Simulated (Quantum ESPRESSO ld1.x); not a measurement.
Species: Es II. Configuration: [Rn] 5f10.5 7s1.5 (fractional occupations, a model configuration).

All-electron calculation, Dirac Kohn-Sham, relativistic LDA (MacDonald-Vosko exchange, VWN5 correlation), spin-unpolarised, spherical densities, point nucleus; open shells are shared between the two j in proportion to 2j + 1. Program: ld1.x of Quantum ESPRESSO 7.5.

Energy parts (eV):
part                    energy
total                  -922474
kinetic                1180756
electron-nucleus      -2430938
Hartree                 339755
exchange-correlation    -12047

Orbitals (lengths in bohr, moments of r in powers of bohr; r(90%) holds 90 % of the orbital's charge):
orbital	occ.	eigenvalue (eV)	r(90%)	<r^4>	small-component weight
1s1/2	2	-137831	0.0229	1.329e-07	1.51e-01
2s1/2	2	-26512.3	0.0804	0.00001733	3.61e-02
2p1/2	2	-25612.5	0.0692	9.710e-06	3.62e-02
2p3/2	4	-20150.0	0.0840	0.00002085	2.97e-02
3s1/2	2	-6857.05	0.195	0.0006146	1.25e-02
3p1/2	2	-6451.43	0.187	0.0005147	1.25e-02
3p3/2	4	-5166.45	0.215	0.0008961	1.05e-02
3d3/2	4	-4550.33	0.191	0.0005543	1.04e-02
3d5/2	6	-4300.16	0.199	0.0006464	9.99e-03
4s1/2	2	-1825.32	0.408	0.01202	4.69e-03
4p1/2	2	-1639.16	0.409	0.01202	4.58e-03
4p3/2	4	-1291.36	0.462	0.01970	3.82e-03
4d3/2	4	-1002.85	0.464	0.01971	3.61e-03
4d5/2	6	-940.465	0.479	0.02246	3.44e-03
4f5/2	6	-558.250	0.473	0.02110	3.10e-03
4f7/2	8	-540.953	0.481	0.02246	3.03e-03
5s1/2	2	-425.155	0.817	0.1969	1.62e-03
5p1/2	2	-348.903	0.849	0.2287	1.52e-03
5p3/2	4	-258.962	0.964	0.3808	1.23e-03
5d3/2	4	-148.706	1.08	0.5902	1.02e-03
5d5/2	6	-135.300	1.12	0.6861	9.56e-04
5f5/2	4.5	-15.2805	1.78	5.111	5.04e-04
5f7/2	6	-13.4340	1.86	6.206	4.77e-04
6s1/2	2	-67.0222	1.82	4.796	3.93e-04
6p1/2	2	-44.3961	2.05	7.801	3.14e-04
6p3/2	4	-30.3620	2.47	16.10	2.19e-04
7s1/2	1.5	-10.4629	4.93	253.3	5.14e-05

The highest occupied level is 7s1/2 at -10.463 eV. Summed over all electrons, <r^2> = 71.54 bohr^2, which gives a Langevin (diamagnetic) susceptibility term of -56.7 x 10^-6 cm^3/mol. The density falls to 0.001 e/bohr^3 at r = 4.57 bohr.

The run behind this took 2.6 s (wall time) on one thread (processor not recorded).
